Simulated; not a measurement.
Computed with an electronic-structure code on PBE0-D4/def2-TZVP structures; ΔE is electronic, products minus reactants. CCSD(T)/CBS is the MP2 limit (def2-TZVPP, def2-QZVPP) plus CCSD(T) − MP2 in def2-TZVPP, frozen cores. DFT in def2-TZVPP.

Consider the redistribution: `[AlH2][N]1[CH2][AlH]1` + `C[SiH](C)C` → `C[SiH](C)[AlH2]` + `C[N]1[CH2][AlH]1`.

Is it downhill or uphill in electronic energy at CCSD(T)/CBS, and by how much? (Best estimate.)

The calculation gave: Uphill: ΔE = +43.4 kcal/mol.

What do these levels give: r2SCAN0-D4, PBE-QIDH, revPBE, r2SCAN0, RPA@PBE/def2-TZVPP, MP2/def2-SVP? (An estimate is asked.)

Computed: r2SCAN0-D4 42.8, PBE-QIDH 42.1, revPBE 36.7, r2SCAN0 42.8, RPA@PBE/def2-TZVPP 41.3, MP2/def2-SVP 42.0 kcal/mol.

What do rigid-rotor, harmonic-oscillator terms from PBE0-D4/def2-TZVP frequencies (298.15 K, 1 bar) make of the CCSD(T)/CBS value? (Best estimate.)

Computed: ΔZPE = +0.7 kcal/mol, ΔH = +44.1 kcal/mol, ΔS = 16 J/(mol·K), ΔG = +43.0 kcal/mol.

Largest T1 diagnostic among the species: 0.015.

From BLYP to BHLYP (50 % exact exchange), in def2-TZVPP and without D4, ΔE moves by +2.9 kcal/mol. Leaving LDA and LC-ωPBE aside and taking each functional with its dispersion term where it has one, the values, not all of them listed here, spread over 7.2 kcal/mol, from PBE-D4 to ωB97M-V.

Wall times of runs on species here (9 to 14 atoms): PBE-D4/def2-TZVPP single point (4 runs), 2.7 to 4.1 s each; PBE0-D4/def2-TZVP vibrational analysis (4 runs), 2.3 to 4.1 min each. They ran on 2 to 4 threads of Arm Neoverse V1 or Arm Neoverse V2 (where recorded). Some hosts were shared, and the program was a development build.
